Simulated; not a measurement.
`O[SiH](F)CS` + NH₃ → `N[SiH](O)F` + CH₃SH  (ligand exchange at the Si–C bond)

Program: an electronic-structure code. Geometries: PBE0-D4/def2-TZVP. ΔE: electronic, gas phase. CBS: MP2 limit from def2 TZ/QZ plus the TZ coupled-cluster correction, frozen cores. This one scheme is used for every species. Functionals use def2-TZVPP. Each species was taken in one conformer, which may not be the lowest.

`O[SiH](F)CS`:

```xyz
10

O    -1.173   -1.342   -0.491
Si    0.381   -0.981   -0.162
F     1.263   -1.033   -1.493
C     0.564    0.751    0.518
S    -0.573    1.910   -0.307
H    -1.643   -0.704   -1.034
H     0.871   -2.033    0.751
H     0.431    0.807    1.600
H     1.568    1.125    0.301
H    -1.691    1.502    0.316
```

NH₃:

```xyz
4

N    -0.144   -0.100    0.220
H    -0.234   -0.700   -0.591
H    -0.466    0.820   -0.053
H     0.844   -0.021    0.424
```

`N[SiH](O)F`:

```xyz
8

N     1.177    0.131   -0.066
Si   -0.439   -0.394   -0.053
O    -1.399    0.713    0.657
F    -0.795   -0.616   -1.593
H     1.814   -0.190   -0.777
H     1.657    0.381    0.782
H    -0.752   -1.655    0.643
H    -1.264    1.630    0.407
```

CH₃SH:

Cartesian coordinates in Å:
```
C -0.285 -0.397 -0.046
S 0.116 1.278 0.496
H -0.276 -0.479 -1.132
H -1.297 -0.597 0.308
H 0.388 -1.132 0.394
H 1.354 1.327 -0.021
```

| level | ΔE (kcal/mol) |
| --- | --- |
| B2PLYP | -18.1 |
| r2SCAN | -17.1 |
| SCS-MP2/def2-TZVPP | -17.8 |
| SCS-MP2/def2-QZVPP | -17.8 |

Problem. What does CCSD(T)/CBS give? (An estimate is asked.)

Solution. The program gave: -16.7 kcal/mol. The listed levels differ from it by -1.4, -0.4, -1.1, -1.1 kcal/mol.

Largest T1 diagnostic among the species: 0.011.

In def2-TZVPP, CCSD(T) changes the Hartree–Fock value by +4.8 kcal/mol (the triples alone add +0.8 kcal/mol) and MP2 changes it by +4.6 kcal/mol. From PBE to PBE0 (25 % exact exchange), in def2-TZVPP and without D4, ΔE moves by −1.1 kcal/mol. The D4 term adds +1.7 kcal/mol with B3LYP and +1.0 kcal/mol with PBE0; it sums over pairs of atoms, weighted by their polarisabilities, and B3LYP, whose exchange is more repulsive, gets the larger term.

B3LYP here is the variant with VWN-RPA as its local correlation; programs differ in this.

CCSD(T)/CBS has its own doubt, a few kJ/mol and more with outer-core shells, so smaller differences from it don't rank the levels.

Wall times of runs on species here (4 to 10 atoms): PBE0-D4/def2-TZVPP single point (4 runs), 0.35 to 2.4 s each on 2 to 4 threads; CCSD(T)/def2-TZVPP single point (4 runs), 1.4 s to 1.8 min each on 2 to 4 threads, plus one NVIDIA H100 GPU for one of the runs; PBE0-D4/def2-TZVP vibrational analysis (3 runs), 7.5 to 80 s each on 2 to 4 threads; CCSD(T)/def2-QZVPP single point (3 runs), 10 to 14 s each on 2 to 4 threads, plus one NVIDIA H100 GPU for one of the runs; MP2/def2-QZVPP single point, 15 s on 4 threads; PBE0-D4/def2-TZVP relaxation (4 runs), 2.4 to 40 s each on 2 to 4 threads. They ran on various AMD EPYC, Arm Neoverse and Intel Xeon processors. The hosts and some GPUs were shared, and the program was a development build.
